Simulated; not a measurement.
Pu III, configuration [Rn] 5f6 (the NIST ground configuration).

Calculated with a radial shooting solver on a logarithmic mesh with Libxc functionals: scalar-relativistic Kohn-Sham, BLYP, spin-polarised, spherical densities, finite nucleus; open shells are filled with parallel spins first (spin-orbit coupling, left out, can overturn this in heavy ions); Fermi nuclear charge, rms radius 5.8948 fm.

Energy parts (hartree):
| part | energy |
|---|---|
| total | -29549.9404 |
| kinetic | 35019.6005 |
| electron-nucleus | -75006.8719 |
| Hartree | 10929.0627 |
| exchange-correlation | -491.7316 |

Orbitals (lengths in bohr, moments of r in powers of bohr; r(90%) holds 90 % of the orbital's charge):
| orbital | occ. | eigenvalue (hartree) | <1/r> | r(90%) | <r^2> |
|---|---|---|---|---|---|
| 1s up | 1 | -4490.658 | 127.4 | 0.0245 | 0.0002464 |
| 1s down | 1 | -4490.658 | 127.4 | 0.0245 | 0.0002464 |
| 2s up | 1 | -847.0337 | 30.06 | 0.0868 | 0.003669 |
| 2s down | 1 | -847.0332 | 30.06 | 0.0868 | 0.003669 |
| 2p up | 3 | -698.9830 | 24.83 | 0.0851 | 0.003316 |
| 2p down | 3 | -698.9825 | 24.83 | 0.0851 | 0.003316 |
| 3s up | 1 | -215.6646 | 11.06 | 0.210 | 0.02350 |
| 3s down | 1 | -215.6436 | 11.06 | 0.210 | 0.02350 |
| 3p up | 3 | -174.7596 | 9.598 | 0.221 | 0.02540 |
| 3p down | 3 | -174.7376 | 9.598 | 0.221 | 0.02539 |
| 3d up | 5 | -140.2982 | 8.882 | 0.208 | 0.02118 |
| 3d down | 5 | -140.2811 | 8.883 | 0.208 | 0.02118 |
| 4s up | 1 | -55.93060 | 4.837 | 0.442 | 0.1080 |
| 4s down | 1 | -55.91671 | 4.836 | 0.442 | 0.1080 |
| 4p up | 3 | -42.57143 | 4.234 | 0.482 | 0.1267 |
| 4p down | 3 | -42.55986 | 4.233 | 0.482 | 0.1267 |
| 4d up | 5 | -29.48918 | 3.824 | 0.512 | 0.1378 |
| 4d down | 5 | -29.47649 | 3.824 | 0.511 | 0.1378 |
| 4f up | 7 | -15.77259 | 3.483 | 0.526 | 0.1354 |
| 4f down | 7 | -15.75233 | 3.483 | 0.526 | 0.1353 |
| 5s up | 1 | -12.86537 | 2.195 | 0.903 | 0.4579 |
| 5s down | 1 | -12.79663 | 2.201 | 0.900 | 0.4558 |
| 5p up | 3 | -8.69700 | 1.887 | 1.03 | 0.5848 |
| 5p down | 3 | -8.60637 | 1.894 | 1.02 | 0.5815 |
| 5d up | 5 | -4.40714 | 1.568 | 1.23 | 0.8111 |
| 5d down | 5 | -4.29545 | 1.575 | 1.23 | 0.8065 |
| 5f up | 6 | -0.59074 | 0.9829 | 2.24 | 2.332 |
| 5f down | 0 | -0.48107 | 0.9521 | 2.42 | 2.668 |
| 6s up | 1 | -2.32253 | 0.9336 | 2.01 | 2.231 |
| 6s down | 1 | -2.21011 | 0.9244 | 2.03 | 2.272 |
| 6p up | 3 | -1.33722 | 0.7349 | 2.54 | 3.467 |
| 6p down | 3 | -1.25154 | 0.7195 | 2.59 | 3.606 |

The highest occupied level is 5f up at -16.075 eV. Summed over all electrons, <r^2> = 56.91 bohr^2, which gives a Langevin (diamagnetic) susceptibility term of -45.1 x 10^-6 cm^3/mol.

The calculation behind this took 0.44 s of wall time on one thread (processor not recorded).
